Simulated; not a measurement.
A set of 12 reactions (group exchange), with CCSD(T)/CBS values in kJ/mol:

```csv
reaction,ΔE
`C[SiH2][SiH2]O` + `FBBr` → `O[SiH2]B(F)Br` + `C[SiH3]`,10.6
`OCCO[SiH3]` + `C/C=N/C` → `C/N=C(\C)[SiH3]` + `OCCO`,114.2
`[OH][Zn][SH]` + `BC` → `C[BH][Zn][OH]` + H₂S,104.6
`O[BH][AlH][F]` + `C=C` → `C=[CH][AlH][F]` + `BO`,-49.9
`N[AsH][TeH]` + `C[BH][GaH2]` → `C[B]([GaH2])[TeH]` + `N[AsH2]`,-23.5
`CCB(S)O[SiH3]` + `BCC#C` → `BC([SiH3])C#C` + `CCB(O)S`,70.5
`O[SiH2]C[SiH](O)Cl` + CH₄ → `C[SiH2]O` + `C[SiH](O)Cl`,28.9
`[CH3][GaH][O]CO` + `C=O` → `[CH3][GaH][CH]=O` + `OCO`,102.6
`CCB(S)O[SiH3]` + `COCCO` → `COB(S)O[SiH3]` + `CCCCO`,-147.8
`N[SiH2]O[Si](N)(O)O` + `[SbH3]` → `N[SiH2][SbH2]` + `N[Si](O)(O)O`,98.0
`[OH][AlH][OH]` + `CO[SiH2]F` → `[OH][AlH][CH2]O[SiH2]F` + H₂O,161.0
`CCCCCl` + `CCO` → `CCCC(C)O` + `CCl`,-4.9
```

Calculated with an electronic-structure code (gas phase, PBE0-D4/def2-TZVP geometries, no zero-point term in ΔE). CCSD(T)/CBS adds triple-zeta CCSD(T) − MP2 to the extrapolated MP2 energy (def2 sets, frozen cores). This one scheme is used for every species. Double bonds are as drawn, so ΔE can hold a change between cis and trans. Functionals use def2-TZVPP. B3LYP here is the variant with VWN-RPA as its local correlation; programs differ in this. def2 core potentials past Kr. For As, Br, Ga, Sb, Te outer-core shells are correlated without core-valence functions, which leaves a few kJ/mol of doubt a bond. Scalar relativity is left out up to krypton. One conformer a species, not always the lowest. Close contacts that the SMILES don't draw, and that count in the energies: O···Ga 2.20 Å in `[CH3][GaH][O]CO`.

Give the mean, mean absolute and largest difference (level minus CCSD(T)/CBS, kJ/mol) for: PBE-D4, r2SCAN-D4, B3LYP-D4, ωB97X-V, PBE, HF/def2-TZVPP, MP2/def2-TZVPP, CCSD(T)/def2-TZVPP, HF/def2-QZVPP, MP2/def2-QZVPP, SCS-MP2/def2-QZVPP, HF/CBS(def2), MP2/CBS(def2), CCSD/CBS(def2). (An estimate is asked.)

The calculation gave: 
```tsv
level	mean	mean absolute	largest
PBE-D4	-4.4	10.2	-18.3
r2SCAN-D4	0.2	3.1	8.9
B3LYP-D4	1.9	4.5	15.5
ωB97X-V	1.5	2.4	7.4
PBE	-4.6	10.9	-19.6
HF/def2-TZVPP	10.0	14.1	29.4
MP2/def2-TZVPP	0.5	4.3	10.6
CCSD(T)/def2-TZVPP	0.6	2.7	8.4
HF/def2-QZVPP	10.5	14.8	31.0
MP2/def2-QZVPP	0.3	3.3	-8.9
SCS-MP2/def2-QZVPP	2.3	4.1	8.7
HF/CBS(def2)	10.5	14.9	31.3
MP2/CBS(def2)	-0.1	3.1	-8.6
CCSD/CBS(def2)	1.2	2.2	5.0
```

The largest T1 diagnostic in the set is 0.016, for `[OH][Zn][SH]` (customary mark 0.02).

CCSD(T)/CBS is a level of theory with its own doubt, and the functionals carry their triple-zeta basis error, so these figures describe this set and don't rank the functionals.

Wall-clock times of runs on species here (3 to 18 atoms): PBE-D4/def2-TZVPP single point (47 runs), 0.2 to 6.5 s each on 2 to 4 threads, plus one NVIDIA H100 GPU for 6 of the runs; r2SCAN-D4/def2-TZVPP single point (47 runs), 0.45 to 8 s each on 2 to 4 threads, plus one NVIDIA H100 GPU for 6 of the runs; CCSD(T)/def2-TZVPP single point (45 runs), 0.3 s to 16 min each on 2 to 4 threads, plus one NVIDIA H100 GPU for 9 of the runs; PBE0-D4/def2-TZVP vibrational analysis (35 runs), 0.8 s to 3.7 min each on 2 to 4 threads. They ran on various AMD EPYC, Arm Neoverse and Intel Xeon processors (where recorded). Some hosts and some GPUs were shared with other jobs. The program was a development build.
